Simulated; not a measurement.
Program: an electronic-structure code. Geometries: PBE0-D4/def2-TZVP. ΔE: electronic, gas phase. CCSD(T)/CBS adds triple-zeta CCSD(T) − MP2 to the extrapolated MP2 energy (def2 sets, frozen cores).

Reaction (isomerisation): `[AlH2][CH]1N[SiH2]1` → `[SiH3][N]1[CH2][AlH]1`

`[AlH2][CH]1N[SiH2]1`:

Cartesian coordinates in Å:
```
Al 0.261 1.834 0.324
C -0.642 0.185 -0.076
N -0.587 -0.983 0.881
Si 0.488 -1.248 -0.441
H 0.124 3.026 -0.720
H 1.241 1.923 1.568
H -1.471 0.176 -0.792
H -1.454 -1.501 0.937
H 1.932 -1.264 -0.128
H 0.108 -2.147 -1.553
```

`[SiH3][N]1[CH2][AlH]1`:

Cartesian coordinates in Å:
```
Si 0.375 -1.456 0.438
N 0.172 0.077 -0.287
C -0.752 1.163 0.272
Al 0.248 1.483 -1.313
H 0.896 -1.341 1.832
H -0.915 -2.202 0.520
H 1.340 -2.250 -0.371
H -1.810 0.896 0.265
H -0.454 1.541 1.251
H 0.900 2.088 -2.605
```

```csv
species,CCSD(T)/def2-SVP energy (Eh)
`[AlH2][CH]1N[SiH2]1`,-626.88830
`[SiH3][N]1[CH2][AlH]1`,-626.91908
```

Problem. Work out ΔE.

Solution. ΔE = (-626.91908) − (-626.88830) = -0.03078 Eh = -0.84 eV. CCSD(T)/CBS gives -0.76 eV.

Problem. What do rigid-rotor, harmonic-oscillator terms from PBE0-D4/def2-TZVP frequencies (298.15 K, 1 bar) make of the CCSD(T)/CBS value? (An estimate is asked.)

Solution. Computed: ΔZPE = +0.05 eV, ΔH = -0.72 eV, ΔS = 0 J/(mol·K), ΔG = -0.72 eV.

Largest T1 diagnostic among the species: 0.014.

From PBE to PBE0 (25 % exact exchange), in def2-TZVPP and without D4, ΔE moves by −0.03 eV. At CCSD(T), def2-SVP lies −0.07 eV from the extrapolated value and def2-TZVPP −0.02 eV.

Wall times of runs on species here (10 atoms): CCSD(T)/def2-SVP single point (2 runs), 3.1 to 3.9 s each; PBE0-D4/def2-TZVPP single point (2 runs), 3.9 to 4.8 s each; PBE0-D4/def2-TZVP relaxation (2 runs), 39 to 48 s each; CCSD(T)/def2-TZVPP single point (2 runs), 89 s to 1.8 min each; PBE0-D4/def2-TZVP vibrational analysis (2 runs), 2.9 to 3.4 min each. They ran on 2 threads of Arm Neoverse V1 or Arm Neoverse V2. The hosts were shared with other jobs. The program was a development build.
